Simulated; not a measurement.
Trend from O4+ to Po4+: ionisation energy by Delta-SCF between NIST ground configurations, and size. All-electron calculation, scalar-relativistic Kohn-Sham, r2SCAN, spin-unpolarised, spherical densities, finite nucleus; meta-GGA in the generalised Kohn-Sham scheme; Fermi nuclear charge, rms radius of each element as measured or else 0.836 A^(1/3) + 0.57 fm. Program: a radial shooting solver on a logarithmic mesh with Libxc functionals.

species  configuration  configuration of the ion  IE (eV)  NIST (eV)       kind  -e(HOMO) (eV)  outermost  <r> outermost (bohr)
O4+           [He] 2s2                  [He] 2s1   114.47     113.90       exp.    103.21 (2s)         2s                 0.933
S4+           [Ne] 3s2                  [Ne] 3s1   73.231     72.595       exp.    66.155 (3s)         3s                  1.47
Se4+     [Ar] 3d10 4s2             [Ar] 3d10 4s1   68.554       68.3  semi-emp.    62.016 (4s)         4s                  1.59
Te4+     [Kr] 4d10 5s2             [Kr] 4d10 5s1   58.876         59       exp.    53.325 (5s)         5s                  1.87
Po4+              [Hg]        [Xe] 4f14 5d10 6s1   59.519         57     theory    53.966 (6s)         6s                  1.88

Reference values: NIST Atomic Spectra Database (exp. = measured, semi-emp. = semi-empirical, theory = theoretical value adopted there). Spin polarisation and multiplet splitting are left out, so open shells lie too high by an amount that depends on their filling.

Beside tabulated values, note that spin-unpolarised runs miss the spin-polarisation part of the exchange energy of open shells, and scalar-relativistic runs lack spin-orbit coupling.

Run times: 10 timed runs behind this took 0.03 to 0.14 s of wall time each (median 0.08 s), on one thread (processor not recorded).
